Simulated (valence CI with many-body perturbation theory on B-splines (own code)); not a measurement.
Results of a calculation; reference values are marked as such.
## Sensitivity of CI+MBPT for Mt⁴⁶⁺

Method: valence CI with perturbative core correlation (CI+MBPT): three valence electrons over a frozen Dirac-Fock core [Kr] 4d10 4f14, radial functions for each j: 6 s, 6 p, 5 d, 3 f, 1 g, with the one-electron correlation potential Σ1 (screened to all orders), the two-electron term Σ2, the three-electron term Σ3, Breit, model QED; selected single and double excitations, second order for the rest, scaled by the run's own slope (own B-spline code, finite nucleus).

No measured spectrum was set against this ion. As an estimate, large intervals hold to a few tenths of a per cent, small ones and those within an open d or f shell to about a per cent. The list stops below the first excitations out of the core. The start configuration was taken from a lighter ion of the sequence.

The reference run has the lowest level (5s^2 5p1/2) J=1/2 and an ionisation energy of 2098.97 eV. Its largest variational space holds 1667 state functions.

Levels are named by their leading jj configuration (3d3/2^4 stands for four electrons in 3d with j = 3/2), which in mixed levels can hold well under half, so a name can repeat and another be missing. Letters in brackets count levels of one name in rising energy.

Changed runs:
A. Davidson tolerance 2e-05 → 0.0003
B. highest l in the core sums 6 → 5
C. cutoff of virtual states (hartree) 23762 → 3990
D. start configuration 5s2 5p1 → 5s2 5p2 (bad on purpose)

Excitation energies of the reference run in cm⁻¹, and shifts in cm⁻¹:

```tsv
Level	Reference	A	B	C
(5s 5p1/2^2) J=1/2	855677	0	+88	+48
(5s^2 5p3/2) J=3/2	1837210	0	+261	-71
(5s 5p1/2 5p3/2) J=3/2 [a]	2596670	0	+357	-24
(5s 5p1/2 5p3/2) J=5/2	2657000	0	+351	-24
(5s 5p1/2 5p3/2) J=3/2 [b]	2729290	0	+343	-25
(5s 5p1/2 5p3/2) J=1/2	2734430	0	+348	-23
Ionisation energy (eV)	2098.97	0	+0.14	-0.023
```

No effect on these energies: A.

Run D: It gave no result: the electrons of core and valence do not add up to the charge. The program said: "core and valence hold 64 electrons, the ion has 63".

Cost: 4 of the runs behind this took 60 to 71 s of wall time each, on one thread of Arm Neoverse V1. The hosts were shared, so the times are rough.
